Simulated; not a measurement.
Reaction (atomization): `[F][AlH][CH2][SiH2]S` → Al• + C• + F• + 6 H• + S• + Si•

Computed with an electronic-structure code on PBE0-D4/def2-TZVP structures; ΔE is electronic, products minus reactants. CBS: MP2 limit from def2 TZ/QZ plus the TZ coupled-cluster correction, frozen cores. This one scheme is used for every species, atoms too. Functionals use def2-TZVPP. B3LYP here is the variant with VWN-RPA as its local correlation; programs differ in this. No spin–orbit coupling; open shells (•) take unrestricted orbitals. Spin–orbit coupling would lower the free atoms: a little for Al, C, F, S, Si. Each species was taken in one conformer, which may not be the lowest. Close contacts that the SMILES don't draw, and that count in the energies: S···Al 2.56 Å in `[F][AlH][CH2][SiH2]S`.

```tsv
level	ΔE (kJ/mol)
PBE-D4	3762.0
B2PLYP	3690.9
B3LYP	3679.8
HF/def2-TZVPP	2812.4
CCSD/def2-TZVPP	3609.0
HF/def2-QZVPP	2820.0
HF/CBS(def2)	2821.1
CCSD/CBS(def2)	3712.9
```

What does CCSD(T)/CBS give? (An estimate is asked.)

The program gave: +3762.8 kJ/mol. The listed levels differ from it by -0.8, -71.9, -83.0, -950.4, -153.8, -942.8, -941.7, -49.9 kJ/mol.

Largest T1 diagnostic among the species: 0.018.

From PBE to PBE0 (25 % exact exchange), in def2-TZVPP and without D4, ΔE moves by −31.8 kJ/mol: exact exchange takes away binding that semilocal exchange gives to molecules. The D4 term adds +47.8 kJ/mol with B3LYP and +25.0 kJ/mol with PBE0; it sums over pairs of atoms, weighted by their polarisabilities, and B3LYP, whose exchange is more repulsive, gets the larger term.

For atomizations the MP2-based limit and the directly extrapolated one differ by several kJ/mol either way, and by 10 to 25 for some Ge, Se and Sn compounds, so smaller differences from it don't rank the levels.

Wall times of runs on species here (11 atoms): PBE-D4/def2-TZVPP single point, 2.3 s; PBE0-D4/def2-TZVPP single point, 2.9 s; MP2/def2-QZVPP single point, 20 s; PBE0-D4/def2-TZVP relaxation, 37 s; CCSD(T)/def2-TZVPP single point, 96 s. They ran on 4 threads of Intel Xeon Platinum 8488C. The hosts were shared, so the times are rough. The program was a development build.
